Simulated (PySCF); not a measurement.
Intended: C2H7BF3N (SMILES CNC.FB(F)F), singlet, at a GFN2-xTB geometry, CASSCF(10,9)/STO-3G in PySCF.

PySCF was given this input:
```python
from pyscf import gto, scf, mcscf
import numpy

mol = gto.M(
    atom='''
B     0.63004475    0.44282758   -0.21278047
F     1.43794934   -0.23266228   -1.06867457
F     1.08944392    0.47943824    1.05953467
F     0.24104192    1.65187342   -0.69073032
C    -1.80434456    0.17742406    0.68024296
N    -0.79341449   -0.47269768   -0.15565269
C    -0.51982698   -1.84505420    0.27463429
H    -2.73806593   -0.38653108    0.67556371
H    -1.42073191    0.24284886    1.69692544
H    -1.97911211    1.18596568    0.31236931
H    -1.11247330   -0.48106863   -1.12433655
H    -1.42879456   -2.44798430    0.26213859
H    -0.11361772   -1.81520787    1.28418150
H     0.22558585   -2.28534040   -0.38380226
''',
    basis='sto-3g',
    verbose=4,
)

mf = scf.RHF(mol)
mf.kernel()
mc = mcscf.CASSCF(mf, 9, 11)
mc.fix_spin_(ss=0.0)
mc.kernel()
occ = numpy.linalg.eigvalsh(mc.fcisolver.make_rdm1(mc.ci, mc.ncas, mc.nelecas))[::-1]
ss = mc.fcisolver.spin_square(mc.ci, mc.ncas, mc.nelecas)[0]
print('natural occupations', occ.round(4), ' <S^2>', round(ss, 4))
```

Output, abridged:

```
******** <class 'pyscf.scf.hf.RHF'> ********
method = RHF
initial guess = minao
damping factor = 0
level_shift factor = 0
DIIS = <class 'pyscf.scf.diis.CDIIS'>
diis_start_cycle = 1
diis_space = 8
diis_damp = 0
SCF conv_tol = 1e-09
SCF conv_tol_grad = None
SCF max_cycles = 50
direct_scf = True
direct_scf_tol = 1e-13
Set gradient conv threshold to 3.16228e-05
Initial guess from minao.
init E= -452.226136641693
  HOMO = -0.355546994706604  LUMO = 0.351498434630247  gap/eV = 19.23969
cycle= 1 E= -451.151956761212  delta_E= 1.07  |g|= 0.596  |ddm|=  4.3
  HOMO = -0.293714508341558  LUMO = 0.456338359853304  gap/eV = 20.40998
cycle= 2 E= -451.284247693588  delta_E= -0.132  |g|= 0.14  |ddm|= 0.998
  HOMO = -0.345900685141603  LUMO = 0.532039873542336  gap/eV = 23.88998
cycle= 3 E= -451.29109182314  delta_E= -0.00684  |g|= 0.0389  |ddm|= 0.202
  HOMO = -0.355303293525051  LUMO = 0.522001444852535  gap/eV = 23.87268
cycle= 4 E= -451.291859548103  delta_E= -0.000768  |g|= 0.00987  |ddm|= 0.0819
  HOMO = -0.356350279547967  LUMO = 0.524601199467161  gap/eV = 23.97191
cycle= 5 E= -451.291906516331  delta_E= -4.7e-05  |g|= 0.00212  |ddm|= 0.0189
  HOMO = -0.356590096353836  LUMO = 0.524652188713522  gap/eV = 23.97982
cycle= 6 E= -451.291909240093  delta_E= -2.72e-06  |g|= 0.000258  |ddm|= 0.00533
  HOMO = -0.356653923192339  LUMO = 0.524561971097464  gap/eV = 23.97911
cycle= 7 E= -451.291909273977  delta_E= -3.39e-08  |g|= 4.47e-05  |ddm|= 0.000559
  HOMO = -0.356659061665775  LUMO = 0.524576104765585  gap/eV = 23.97963
cycle= 8 E= -451.291909275098  delta_E= -1.12e-09  |g|= 9.17e-06  |ddm|= 9.94e-05
  HOMO = -0.356658036628462  LUMO = 0.524574219802919  gap/eV = 23.97955
cycle= 9 E= -451.291909275149  delta_E= -5.14e-11  |g|= 1.54e-06  |ddm|= 2.3e-05
  HOMO = -0.35665824517492  LUMO = 0.524574573090393  gap/eV = 23.97957
Extra cycle  E= -451.291909275151  delta_E= -2.27e-12  |g|= 5.56e-07  |ddm|= 2.69e-06
converged SCF energy = -451.291909275151
Traceback (most recent call last):
  File "input.py", line 29, in <module>
  File "site-packages/pyscf/mcscf/mc1step.py", line 870, in kernel
  File "site-packages/pyscf/mcscf/casci.py", line 875, in check_sanity
  File "site-packages/pyscf/mcscf/casci.py", line 825, in ncore
AssertionError
```

Q: Find the mistake and give the fix.

A: The active electrons leave an odd number for the core. The run stops with an error: `AssertionError`. Mend: 10 active electrons.
```diff
 mf.kernel()
-mc = mcscf.CASSCF(mf, 9, 11)
+mc = mcscf.CASSCF(mf, 9, 10)
 mc.fix_spin_(ss=0.0)
```
The mended run converges to -451.37299 Eh.
